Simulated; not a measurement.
Reactions of C₂H₇FGeO₂, SMILES `C[O][GeH]([F])[O]C`.

Isolated molecules relaxed with PBE0-D4/def2-TZVP; ΔE leaves out vibrations. CCSD(T)/CBS adds triple-zeta CCSD(T) − MP2 to the extrapolated MP2 energy (def2 sets, frozen cores). For Ge outer-core shells are correlated without core-valence functions, which leaves a few kJ/mol of doubt a bond. Scalar relativity is left out up to krypton. Each species was taken in one conformer, which may not be the lowest.

Task: Order these by ΔE at CCSD(T)/CBS, lowest first. (Best estimate.)
A. `C[O][GeH]([F])[O]C` + `NC([SiH3])S` → `C[O][GeH]([F])[SH]` + `COC(N)[SiH3]`
B. `C[O][GeH]([F])[O]C` + `CC[NH][AlH2]` → `CC[N](C)[AlH2]` + `C[O][GeH]([OH])[F]`
C. `C[O][GeH]([F])[O]C` + `O=COC(F)[SiH3]` → `C[O][Ge]([F])([F])[O]C` + `O=COC[SiH3]`

Result: C (-32.5 kcal/mol), B (-5.8 kcal/mol), A (+3.2 kcal/mol).

Largest T1 diagnostic: 0.015, for `O=COC[SiH3]`.

Wall-clock times of runs on species here: PBE0-D4/def2-TZVP vibrational analysis (3 runs), 2 to 3.7 min each. They ran on 2 to 4 threads of AMD EPYC 7R13 or Arm Neoverse V1 (where recorded), plus one NVIDIA H100 GPU for one of the runs. Some shared hosts and GPUs; development build.
